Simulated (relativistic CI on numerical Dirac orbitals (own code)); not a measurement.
## Calculated levels, Rg43+

Computed by Dirac-Coulomb-Breit CI, orbitals from a KLI potential per configuration, a model potential for QED, unscaled Slater integrals (own radial code, finite nucleus).

Configuration list (outside the closed core [Kr] 4d10): 4f14 5s2 5p6, 4f14 5s2 5p5 5d, 4f14 5s2 5p5 5f, 4f14 5s 5p6 5d, 4f14 5s2 5p5 5g, 4f14 5s 5p6 5f, 4f14 5s2 5p5 6s, 4f14 5s 5p6 5g, 4f14 5s2 5p5 6p, 4f14 5s2 5p5 6d, 4f14 5s 5p6 6s, 4f13 5s2 5p6 5d, 4f14 5s2 5p5 6f, 4f14 5s 5p6 6p, 4f14 5p6 5d 5f, 4f14 5p6 5d2, 4f14 5p5 5d3, 4f14 5p5 5d2 5f, 4f14 5p5 5d2 5g, 4f14 5p5 5d2 6s, 4f14 5p6 5f2, 4f14 5p5 5d 5f2, 4f14 5p5 5f3, 4f14 5p5 5f2 5g, 4f14 5p5 5f2 6s, 4f14 5p6 5g2, 4f14 5p5 5d 5g2, 4f14 5p5 5f 5g2, 4f14 5p5 5g3, 4f14 5p5 5g2 6s. Double excitations out of closed p, d and f shells are left out; levels of such configurations are missing from the list, as are those of other unlisted configurations, and high levels can miss mixing partners. These lack a partner that the ground configuration has and come out too high: 4f14 5s2 5p5 6p, 4f14 5s2 5p5 6d, 4f13 5s2 5p6 5d, 4f14 5s2 5p5 6f.

```csv
No.,Configuration,Term,J,E (eV),%,Next component (%),Landé g
1,4f14 5s2 5p6,1S,0,0.000,100,,
2,4f14 5s2 5p5 5d,3P°,0,157.860,100,,
3,4f14 5s2 5p5 5d,3P°,1,162.960,66,32 3D°,1.165
4,4f14 5s2 5p5 5d,3F°,3,164.679,55,38 1F°,1.066
5,4f14 5s2 5p5 5d,3D°,2,165.847,54,19 3F°,1.070
6,4f14 5s2 5p5 5d,3F°,4,201.488,100,,1.246
7,4f14 5s2 5p5 5d,1D°,2,203.746,47,42 3P°,1.202
8,4f14 5s2 5p5 5d,3D°,3,208.379,70,28 1F°,1.230
9,4f14 5s2 5p5 5d,1P°,1,224.943,57,23 3D°,0.985
10,4f14 5s2 5p5 5d,3F°,2,406.956,74,21 1D°,0.763
11,4f14 5s2 5p5 5f,3D,1,410.035,99,1 4f14 5s 5p6 5d 3D,0.496
12,4f14 5s2 5p5 5f,3D,2,414.962,64,35 3F,0.988
13,4f14 5s2 5p5 5f,3G,4,415.883,56,40 1G,1.035
14,4f14 5s2 5p5 5f,3F,3,418.290,53,22 3G,1.005
15,4f14 5s2 5p5 5d,3D°,1,422.146,45,41 1P°,0.837
16,4f14 5s2 5p5 5f,3G,5,424.403,100,,1.196
17,4f14 5s2 5p5 5f,1F,3,426.879,47,40 3D,1.129
18,4f14 5s2 5p5 5f,3F,4,430.362,70,26 1G,1.173
19,4f14 5s2 5p5 5f,1D,2,433.506,64,21 3F,0.952
20,4f14 5s2 5p5 5d,3P°,2,447.952,46,37 3D°,1.280
21,4f14 5s2 5p5 5d,3F°,3,449.821,43,34 1F°,1.107
22,4f14 5s2 5p5 6s,3P°,2,505.743,100,,1.496
23,4f14 5s2 5p5 6s,1P°,1,508.089,66,34 3P°,1.164
24,4f14 5s 5p6 5d,3D,1,530.195,99,1 4f14 5s2 5p5 5f 3D,0.495
25,4f14 5s 5p6 5d,3D,2,532.488,68,31 1D,1.108
26,4f14 5s2 5p5 6p,3P,1,561.901,49,32 3S,1.512
27,4f14 5s2 5p5 6p,3D,2,562.887,50,33 1D,1.160
28,4f14 5s 5p6 5d,3D,3,568.709,99,1 4f14 5s2 5p5 5f 3F,1.326
29,4f14 5s 5p6 5d,1D,2,575.089,69,31 3D,1.048
30,4f14 5s2 5p5 5g,3F°,2,624.690,99,,0.664
31,4f14 5s2 5p5 5g,3F°,3,627.782,75,19 3G°,1.012
32,4f14 5s2 5p5 5g,3H°,5,628.603,55,42 1H°,1.021
33,4f14 5s2 5p5 5g,3H°,6,628.755,100,,1.164
34,4f14 5s2 5p5 5g,3G°,4,631.437,58,34 3F°,1.098
35,4f14 5s2 5p5 5g,1G°,4,632.349,63,21 3H°,0.981
36,4f14 5s2 5p5 5g,3G°,5,634.421,70,25 1H°,1.138
37,4f14 5s2 5p5 5g,1F°,3,634.663,61,38 3G°,0.903
38,4f14 5s2 5p5 5f,3G,3,659.853,73,19 1F,0.822
39,4f14 5s2 5p5 5f,3F,2,665.838,44,35 1D,0.886
40,4f14 5s2 5p5 5f,3D,3,672.025,50,28 3F,1.206
41,4f14 5s2 5p5 5f,3G,4,672.283,41,34 1G,1.080
42,4f14 5s2 5p5 6p,1P,1,672.676,55,36 3S,1.321
43,4f14 5s2 5p5 6p,3D,3,672.868,95,3 4f14 5s2 5p5 5f 3D,1.323
44,4f14 5s2 5p5 6p,3P,2,675.727,67,33 1D,1.330
45,4f14 5s2 5p5 6p,1S,0,681.405,63,37 3P,
```

Energies count from the lowest computed level; ° marks odd parity.

The mean weight of the leading LS term, summed over parents, in these 45 levels is 68 %, and that of the leading jj configuration (from the same eigenvectors) 95 %, so jj coupling describes them better and the LS labels are nominal.

At this charge energies of transitions that change n are usually good to better than 1 %, and those within a shell (Δn = 0) to a few per cent.

LS names give the leading component of a level, which can be under half, so a name can repeat, a term be missing and a line seem to break the LS rules.

Cost: the run behind this took 7.5 s on one thread of Arm Neoverse V1. The host was shared with other jobs, which can slow a run.
